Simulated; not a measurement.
The numbers below are computed, except where a source is named.
Ac38+, configuration [Kr] 4d10 4f5. Level of theory: Dirac Kohn-Sham, exchange-only PBE, spin-unpolarised, spherical densities, finite nucleus; open shells fill j = l - 1/2 first; Fermi nuclear charge, rms radius 5.6697 fm (a radial shooting solver on a logarithmic mesh with Libxc functionals).

Normalised radial functions P(r) = r R(r) (large component), r in bohr:

| r | 4s1/2 | 4d5/2 |
|---|---|---|
| 0.001071 | 0.2895 | 0.0000 |
| 0.001384 | 0.3399 | 0.0001 |
| 0.001787 | 0.3946 | 0.0002 |
| 0.002309 | 0.4515 | 0.0003 |
| 0.002982 | 0.5063 | 0.0007 |
| 0.003852 | 0.5524 | 0.0014 |
| 0.004976 | 0.5796 | 0.0030 |
| 0.006428 | 0.5740 | 0.0060 |
| 0.008303 | 0.5179 | 0.0121 |
| 0.01073 | 0.3925 | 0.0238 |
| 0.01385 | 0.1837 | 0.0460 |
| 0.0179 | -0.1068 | 0.0868 |
| 0.02312 | -0.4452 | 0.1582 |
| 0.02986 | -0.7492 | 0.2762 |
| 0.03889 | -0.8857 | 0.4627 |
| 0.05023 | -0.6955 | 0.7075 |
| 0.06489 | -0.1253 | 0.9787 |
| 0.08382 | 0.6648 | 1.1752 |
| 0.1083 | 1.2364 | 1.1292 |
| 0.1399 | 1.0648 | 0.6722 |
| 0.1807 | 0.0032 | -0.2087 |
| 0.2334 | -1.3682 | -1.2261 |
| 0.3015 | -2.0927 | -1.8689 |
| 0.3894 | -1.7633 | -1.7867 |
| 0.503 | -0.9139 | -1.1484 |
| 0.6498 | -0.2813 | -0.4785 |
| 0.8394 | -0.0464 | -0.1177 |
| 1.084 | -0.0035 | -0.0148 |
| 1.401 | -0.0001 | -0.0008 |
| 1.809 | 0.0000 | 0.0000 |

4s1/2: eigenvalue -2560.1 eV, 3 radial nodes at r = 0.0164, 0.0677, 0.181 bohr, <r> = 0.324 bohr, 90 % of the charge inside 0.462 bohr. 4d5/2: eigenvalue -1925.2 eV, 1 radial node at r = 0.171 bohr, <r> = 0.350 bohr, 90 % of the charge inside 0.512 bohr.

Run time: the calculation behind this took 0.1 s on one thread (processor not recorded).
